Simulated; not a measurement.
Reactions of C$_{2}$H$_{6}$AlFOSi (`C=C([SiH3])[O][AlH][F]`).

Isolated molecules relaxed with PBE0-D4/def2-TZVP; ΔE leaves out vibrations. CBS: MP2 limit from def2 TZ/QZ plus the TZ coupled-cluster correction, frozen cores. This one scheme is used for every species. DFT in def2-TZVPP. B3LYP here is the variant with VWN-RPA as its local correlation; programs differ in this. For Ge outer-core shells are correlated without core-valence functions, which leaves a few kJ/mol of doubt a bond. Scalar relativity is left out up to krypton. Each species was taken in one conformer, which may not be the lowest.

```
                                                                              reaction  CCSD(T)/CBS(def2) (kJ/mol)
           `C=C([SiH3])[O][AlH][F]` + `FB[SiH3]` → `FB[SiH2][SiH3]` + `C=C[O][AlH][F]`                         -16
          `C=C([SiH3])[O][AlH][F]` + `N[SiH3]` → `[F][AlH][NH][SiH3]` + `C=C(O)[SiH3]`                           ?
`C=C([SiH3])[O][AlH][F]` + `[OH][AlH][SH]` → `[OH][Al]([SH])[AlH][F]` + `C=C(O)[SiH3]`                         125
        `C=C([SiH3])[O][AlH][F]` + `[OH][GeH3]` → `[SiH3][O][GeH3]` + `C=C[O][AlH][F]`                        -109
                  `C=C([SiH3])[O][AlH][F]` + CH₃SH → `[F][AlH][CH2]S` + `C=C(O)[SiH3]`                         141
```

(1) Fill in the missing values. (An estimate is asked.)

Largest T1 diagnostic: 0.015, for `FB[SiH2][SiH3]`.

Answers

(1) The program gave: `C=C([SiH3])[O][AlH][F]` + `N[SiH3]` → `[F][AlH][NH][SiH3]` + `C=C(O)[SiH3]`: +28.0 kJ/mol.

Wall-clock times of runs on species here (6 to 12 atoms): PBE0-D4/def2-TZVPP single point (13 runs), 0.35 to 5.5 s each; PBE0-D4/def2-TZVP relaxation (13 runs), 2.2 to 54 s each; CCSD(T)/def2-TZVPP single point (13 runs), 1.4 s to 5.6 min each; PBE0-D4/def2-TZVP vibrational analysis (12 runs), 7.5 s to 2.9 min each. They ran on 2 to 4 threads of various Arm Neoverse and Intel Xeon processors (where recorded). Some hosts were shared with other jobs. The program was a development build.
